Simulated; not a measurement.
The numbers below are computed, except where a source is named.
Problem. The lawrencium ion Lr2+, [Rn] 5f14 7s1. Level of theory: non-relativistic Kohn-Sham, PBE, spin-polarised, spherical densities, point nucleus (a radial shooting solver on a logarithmic mesh with Libxc functionals). Every spin shell is full or empty, so the densities are truly spherical. Functionals are evaluated on that one density, not self-consistently. Rank these orbital-free kinetic functionals by their error against the exact value of the orbitals, and give that value: Thomas-Fermi, von Weizsacker, TF + vW, TF + vW/9, APBEK, revAPBEK, LKT, DePristo-Kress.

Solution. Exact: 33556.3 hartree. From best to worst, with 100 (|E| - |E exact|)/|E exact| (equal figures are ties): APBEK +0.06, revAPBEK +0.18, DePristo-Kress -0.19, TF + vW/9 -0.63, Thomas-Fermi -4.24, LKT +14.48, TF + vW +28.26, von Weizsacker -67.50.

The calculation behind this took 0.29 s on one thread (processor not recorded).
